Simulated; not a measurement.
The seaborgium ion Sg2+, 104 electrons, occupied as [Rn] 5f14 6d3 7p1 (not the ground configuration). Method: non-relativistic Kohn-Sham, BLYP, spin-polarised, spherical densities, point nucleus; open shells are filled with parallel spins first (spin-orbit coupling, left out, can overturn this in heavy ions); relativity is left out, which matters for an element this heavy; computed with a radial shooting solver on a logarithmic mesh with Libxc functionals.

Normalised radial functions P(r) = r R(r), r in bohr:

```
   r/bohr * 5f up, o 6d down (the largest magnitude, 1.22, reaches the edge; | marks zero, & curves that meet)
0.0006531                             &
0.0007664                             &
0.0008994                             &
 0.001055                             &
 0.001239                             &
 0.001453                             &
 0.001706                             &
 0.002002                             &
 0.002349                             &
 0.002779                             &
 0.003261                             &
 0.003827                             &
 0.004491                             &
  0.00527                             &
 0.006184                             &
 0.007257                             &
 0.008516                             &
 0.009994                             &
  0.01173                             &
  0.01376                             &
  0.01615                             &
  0.01895                             *o
  0.02224                             *o
   0.0261                             *o
  0.03063                             *o
  0.03594                             |*o
  0.04218                             |* o
   0.0495                             | *o
  0.05809                             | * o
  0.06817                             |   &
  0.08064                             |   o*
  0.09463                             |  o   *
    0.111                             | o       *
   0.1303                             o           *
   0.1529                           o |             *
   0.1795                         o   |              *
   0.2106                       o     |             *
   0.2471                        o    |          *
     0.29                          o  |     *
   0.3403                           * o
   0.3994                  *          |   o
   0.4687           *                 |       o
     0.55     *                       |       o
   0.6455  *                          |     o
   0.7575  *                          | o
   0.8889      *                  o   |
    1.043          *        o         |
    1.224               &             |
    1.437            o      *         |
    1.686           o           *     |
    1.978            o             *  |
     2.34               o           * |
    2.746                  o         *|
    3.223                      o      *
    3.782                        o    *
    4.438                          o  *
    5.208                            o*
    6.112                             &
    7.172                             &
    8.417                             &
    9.877                             &
    11.59                             &
```

5f up: eigenvalue -62.825 eV, 1 radial node at r = 0.327 bohr, <r> = 0.817 bohr, 90 % of the charge inside 1.25 bohr. 6d down (empty): eigenvalue -22.066 eV, 3 radial nodes at r = 0.132, 0.335, 0.803 bohr, <r> = 1.98 bohr, 90 % of the charge inside 2.96 bohr.

Run time: the run behind this took 0.39 s (wall time) on one thread (processor not recorded).
